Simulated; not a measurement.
Stretching the Ge1–H2 bond in GeHI (SMILES [GeH][I]) (multiplicity 1 held, fragments rigid). Energies count from the point at 1.601 Å.
Geometry at that point (charge 0, multiplicity 1):
```xyz
3

Ge    -0.911    -0.755     1.057
H     -1.931    -1.240    -0.078
I      0.586     0.479    -0.637
```

R- and RO- levels are restricted; in cc, def2 and unpolarised 6-31G sets they are followed outwards from rest. Active spaces are followed from a long bond inwards. Curves can end on different states.

Cores are frozen in the correlated methods. Filled d and f shells under p-block atoms count as core.

Codes used: unnamed code (Gaussian basis) for Hartree–Fock, density functionals and correlated methods.  In def2 rows elements past Kr take small-core potentials, without spin–orbit coupling.

R-PBE/def2-TZVPP gives 379.7 kJ/mol for the energy at R = 5.125 Å.

Question: Predict the shift from PBE, with its sign, for: R-r2SCAN/def2-TZVPP, R-wB97X-V/def2-TZVPP, R-MP2/def2-TZVPP, R-CCSD(T)/def2-TZVPP, SC-NEVPT2 on CASSCF(2,2)/def2-TZVPP, FIC-MRCISD+Q on CASSCF(2,2)/def2-TZVPP.

Answer: R-r2SCAN/def2-TZVPP 33.3; R-wB97X-V/def2-TZVPP 170.9; R-MP2/def2-TZVPP 25.6; R-CCSD(T)/def2-TZVPP -173.0; SC-NEVPT2 on CASSCF(2,2)/def2-TZVPP -107.5; FIC-MRCISD+Q on CASSCF(2,2)/def2-TZVPP -90.5 kJ/mol. 3 of 6 lie above PBE; the widest gap is to R-CCSD(T)/def2-TZVPP. Restricted coupled cluster breaks down on a bond stretched this far: R-CCSD(T) falls well below both multireference levels, which is a failure of the method and not the bond's true energy.

Doubts at one or more of the structures used: a restricted determinant that unrestricted orbitals would lower (R-PBE/def2-TZVPP, R-r2SCAN/def2-TZVPP, R-wB97X-V/def2-TZVPP, R-MP2/def2-TZVPP, R-CCSD(T)/def2-TZVPP); other coupled-cluster roots lie near (R-CCSD(T)/def2-TZVPP); T1 above 0.05 (R-CCSD(T)/def2-TZVPP).

The program is an electronic-structure code.
